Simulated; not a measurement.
The input for germanium monoxide in a triplet state, which is excited (the ground state is a singlet), at a fixed geometry:
Input:
```yaml
crystal:
  periodic: [false, false, false]
  atoms:
    - {symbol: Ge, position_ang: [-0.00000000, -0.00000000, -0.33477338]}
    - {symbol: O, position_ang: [0.00000000, 0.00000000, 1.33909353]}
basis:
  gaussian:
    orbitals: cc-pVTZ
hamiltonian:
  xc: {name: B97M-V}
magnetization: {spin_polarized: true, initial_magnetization: 2}
```

**Question.** Predict the <S^2> from B97M-V/cc-pVTZ.

**Answer.** 2.006

**Question.** What is the computed number of basis functions (B97M-V/cc-pVTZ)?

**Answer.** 73

**Question.** What is the computed total energy (B97M-V/cc-pVTZ)?

**Answer.** -2151.7456 Eh

**Question.** Roughly what does it cost on one core?

**Answer.** around 16 core-seconds (rough).
